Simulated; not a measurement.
Computed with an electronic-structure code on PBE0-D4/def2-TZVP structures; ΔE is electronic, products minus reactants. CBS: MP2 limit from def2 TZ/QZ plus the TZ coupled-cluster correction, frozen cores. This one scheme is used for every species. DFT in def2-TZVPP. For Ga outer-core shells are correlated without core-valence functions, which leaves a few kJ/mol of doubt a bond. Scalar relativity is left out up to krypton. Each species was taken in one conformer, which may not be the lowest.

Consider the ligand exchange at the Si–C bond: `CC([SiH3])[SiH2]F` + `[NH2][GaH][SiH3]` → `[SiH3][NH][GaH][SiH3]` + `CC[SiH2]F`.

`CC([SiH3])[SiH2]F`:

Cartesian coordinates in Å:
```
C 0.526 1.218 -0.845
C 0.109 0.316 0.328
Si 1.177 -1.230 0.407
Si -1.701 -0.098 0.273
F -2.557 1.260 0.247
H 0.372 0.715 -1.805
H 1.583 1.491 -0.786
H -0.054 2.144 -0.865
H 0.274 0.839 1.281
H 1.007 -2.032 -0.835
H 0.813 -2.076 1.574
H 2.608 -0.838 0.521
H -2.035 -0.845 -0.966
H -2.122 -0.865 1.472
```

`[NH2][GaH][SiH3]`:

```xyz
9

N     1.617    1.057    0.409
Ga   -0.066    0.919   -0.260
Si   -1.110   -1.242   -0.150
H     2.153    1.909    0.418
H     2.126    0.291    0.816
H    -0.666    2.243   -0.846
H    -2.367   -1.188    0.647
H    -0.217   -2.257    0.477
H    -1.469   -1.732   -1.511
```

`[SiH3][NH][GaH][SiH3]`:

Z-matrix (Å, degrees):
```
Si
N 1 1.724
H 1 1.491 2 112.3
H 1 1.491 2 112.2 3 120.4
H 1 1.485 2 107.4 3 -119.8
Ga 2 1.838 1 128.5 3 119.7
H 2 1.011 1 116.3 3 -60.4
Si 6 2.405 2 116.8 1 179.9
H 6 1.566 2 115.0 1 -0.1
H 8 1.490 6 111.5 2 0.1
H 8 1.490 6 110.8 2 -120.2
H 8 1.490 6 110.8 2 120.5
```

`CC[SiH2]F`:

```xyz
11

C     1.276   -0.253    0.571
C    -0.198   -0.586    0.353
Si   -1.076    0.587   -0.791
F    -1.003    2.073   -0.188
H     1.398    0.741    1.008
H     1.753   -0.970    1.243
H     1.831   -0.266   -0.371
H    -0.310   -1.593   -0.068
H    -0.736   -0.600    1.308
H    -0.424    0.627   -2.126
H    -2.513    0.238   -0.938
```

CCSD(T)/CBS gives -54.7 kJ/mol.

(1) Another level gave -60.1 kJ/mol. Which?
A. B2PLYP/def2-TZVPP
B. HF/def2-TZVPP
C. PBE-D4/def2-TZVPP
D. r2SCAN-D4/def2-TZVPP

Largest T1 diagnostic among the species: 0.015.

Results:

(1) A. B2PLYP -60.1, r2SCAN-D4 -52.9, HF/def2-TZVPP -73.3, PBE-D4 -46.9 kJ/mol.

In def2-TZVPP, CCSD(T) changes the Hartree–Fock value by +17.0 kJ/mol (the triples alone add +2.4 kJ/mol) and MP2 changes it by +16.8 kJ/mol. The D4 term adds +3.9 kJ/mol with B3LYP and +2.2 kJ/mol with PBE0; it sums over pairs of atoms, weighted by their polarisabilities, and B3LYP, whose exchange is more repulsive, gets the larger term.

B3LYP here is the variant with VWN-RPA as its local correlation; programs differ in this.

CCSD(T)/CBS has its own doubt, a few kJ/mol and more with outer-core shells, so smaller differences from it don't rank the levels.

Wall-clock times of runs on species here (9 to 14 atoms): PBE-D4/def2-TZVPP single point (4 runs), 2.8 to 3.8 s each on 2 to 4 threads; PBE0-D4/def2-TZVPP single point (4 runs), 3 to 4.7 s each on 2 to 4 threads; r2SCAN-D4/def2-TZVPP single point (4 runs), 4.6 to 7.5 s each on 2 to 4 threads; PBE0-D4/def2-TZVP relaxation (4 runs), 22 to 98 s each on 2 to 4 threads, plus one NVIDIA H100 GPU for one of the runs; PBE0-D4/def2-TZVP vibrational analysis (2 runs), 1.7 to 1.8 min each on 2 threads, plus one NVIDIA H100 GPU for one of the runs; CCSD(T)/def2-TZVPP single point (4 runs), 7.5 s to 17 min each on 2 to 4 threads, plus one NVIDIA H100 GPU for one of the runs. They ran on various AMD EPYC and Arm Neoverse processors. The hosts and some GPUs were shared with other jobs. The program was a development build.
